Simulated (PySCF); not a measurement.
Species: C₇H₁₀OSi.
Numbering: `[CH:1]#[C:2][SiH2:3][O:4]/[CH:5]=[CH:6]\[CH2:7][CH:8]=[CH2:9]` (hydrogens: H10 on C1; H11, H12 on Si3; H13 on C5; H14 on C6; H15, H16 on C7; H17 on C8; H18, H19 on C9)

The calculation used PBE0-D3(BJ)/def2-SVP geometry optimisation, gas phase in PySCF 2.14.0.

**Question.** Give the optimised bond lengths and angles.

**Answer.** 
| bond | length (Å) | order |
| --- | --- | --- |
| C1≡C2 | 1.217 | triple |
| C2–Si3 | 1.834 | single |
| Si3–O4 | 1.671 | single |
| O4–C5 | 1.358 | single |
| C5=C6 | 1.336 | double |
| C6–C7 | 1.499 | single |
| C7–C8 | 1.501 | single |
| C8=C9 | 1.333 | double |
| C1–H10 | 1.076 | single |
| Si3–H11, Si3–H12 | 1.486 | single |
| C5–H13 | 1.097 | single |
| C6–H14 | 1.094 | single |
| C7–H15, C7–H16 | 1.103 | single |
| C8–H17 | 1.097 | single |
| C9–H18 | 1.095 | single |
| C9–H19 | 1.093 | single |

Bonds in one row agree within 0.01 Å and their mean is given. Orders are formal, as drawn. A selection of angles:
| angle | degrees |
| --- | --- |
| C2–C1–H10 | 179.8 |
| C1–C2–Si3 | 179.3 |
| C2–Si3–O4 | 109.6 |
| C2–Si3–H11 | 110.7 |
| C2–Si3–H12 | 108.4 |
| O4–Si3–H11 | 106.0 |
| O4–Si3–H12 | 110.9 |
| H11–Si3–H12 | 111.3 |
| Si3–O4–C5 | 126.6 |
| O4–C5–C6 | 122.6 |
| O4–C5–H13 | 115.8 |
| C6–C5–H13 | 121.6 |
| C5–C6–C7 | 124.9 |
| C5–C6–H14 | 117.0 |
| C7–C6–H14 | 118.1 |
| C6–C7–C8 | 112.1 |
| C6–C7–H15 | 108.5 |
| C6–C7–H16 | 110.0 |
| C8–C7–H15 | 109.6 |
| H15–C7–H16 | 107.3 |
| C7–C8–C9 | 125.2 |
| C7–C8–H17 | 115.5 |
| C9–C8–H17 | 119.3 |
| C8–C9–H18 | 121.4 |
| C8–C9–H19 | 121.6 |
| H18–C9–H19 | 117.0 |

Dihedral angles: C2–Si3–O4–C5 -46° (synclinal); Si3–O4–C5–C6 -161° (antiperiplanar); O4–C5–C6–C7 0° (synperiplanar); C5–C6–C7–C8 -115° (anticlinal); C6–C7–C8–C9 -119° (anticlinal). The mirror-image conformer, all signs reversed, is as good.

The C–C distances run from 1.217 Å (C1≡C2, drawn triple) to 1.501 Å (C7–C8, drawn single), a spread of 0.284 Å. Si3 (oxygen-bound silicon) is distorted tetrahedral (angles from 106.0° to 111.3°). Of the pairs four or more bonds apart, O4···H15 is among the closest relative to their van der Waals radii: 2.47 Å, 91 % of the sum of Bondi's values.

Point group: C1 (no symmetry element, even within 0.4 Å). PBE0-D3(BJ)/def2-SVP frequencies: not computed here. The numbers are those of one conformer.

Cost: the PBE0-D3(BJ)/def2-SVP geometry optimisation behind this (19 atoms in its input) needed 8 min of wall time on one thread of Arm Neoverse N1, with a peak memory of 0.76 GiB. The host was shared with other jobs, which can slow a run.
